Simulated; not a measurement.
Reactions of C₂H₈OSi₂, SMILES `C=C[SiH2][SiH2]O`.

Computed with an electronic-structure code on PBE0-D4/def2-TZVP structures; ΔE is electronic, products minus reactants. CCSD(T)/CBS is the MP2 limit (def2-TZVPP, def2-QZVPP) plus CCSD(T) − MP2 in def2-TZVPP, frozen cores. This one scheme is used for every species. Functionals use def2-TZVPP. B3LYP here is the variant with VWN-RPA as its local correlation; programs differ in this. Each species was taken in one conformer, which may not be the lowest.

| reaction | CCSD(T)/CBS(def2) (kJ/mol) |
| --- | --- |
| `C=C[SiH2][SiH2]O` + `[SiH3]CS` → `C=CSC[SiH3]` + `O[SiH2][SiH3]` | 31 |
| `C=C[SiH2][SiH2]O` + `C=C=CO` → `C=C=C(O)[SiH2]O` + `C=C[SiH3]` | -19 |
| `C=C[SiH2][SiH2]O` + `N[Si](O)(Cl)Cl` → `O[SiH2]N[Si](O)(Cl)Cl` + `C=C[SiH3]` | ? |
| `C=C[SiH2][SiH2]O` + `O[SiH2][SiH3]` → `O[SiH2]O[SiH2][SiH3]` + `C=C[SiH3]` | -140 |
| `C=C[SiH2][SiH2]O` + NH₃ → `C=C[SiH2]N` + `O[SiH3]` | ? |
| `C=C[SiH2][SiH2]O` + H–F → `C=C[SiH2][SiH2]F` + H₂O | -42 |
| `C=C[SiH2][SiH2]O` → `O[Si@H]1C[C@@H]1[SiH3]` | 14 |
| `C=C[SiH2][SiH2]O` + `[SiH3][SiH2]Cl` → `O[SiH2][SiH]([SiH3])Cl` + `C=C[SiH3]` | -7 |
| `C=C[SiH2][SiH2]O` + `N=CF` → `O[SiH2]/N=C/F` + `C=C[SiH3]` | ? |
| `C=C[SiH2][SiH2]O` + H₂S → `C=C[SiH2][SiH2]S` + H₂O | 16 |

Q: Fill in the missing values. (Estimate.)

A: Computed: `C=C[SiH2][SiH2]O` + `N[Si](O)(Cl)Cl` → `O[SiH2]N[Si](O)(Cl)Cl` + `C=C[SiH3]`: -87.0 kJ/mol; `C=C[SiH2][SiH2]O` + NH₃ → `C=C[SiH2]N` + `O[SiH3]`: -52.9 kJ/mol; `C=C[SiH2][SiH2]O` + `N=CF` → `O[SiH2]/N=C/F` + `C=C[SiH3]`: -71.9 kJ/mol.

Largest T1 diagnostic: 0.013, for `N=CF`.

Wall times of runs on species here (2 to 13 atoms): PBE0-D4/def2-TZVPP single point (23 runs), 0.15 to 6.5 s each on 2 to 4 threads, plus one NVIDIA H100 GPU for one of the runs; PBE0-D4/def2-TZVP vibrational analysis (14 runs), 0.8 s to 5.3 min each on 2 to 4 threads. They ran on various AMD EPYC, Arm Neoverse and Intel Xeon processors (where recorded). Some hosts and some GPUs were shared, and the program was a development build.
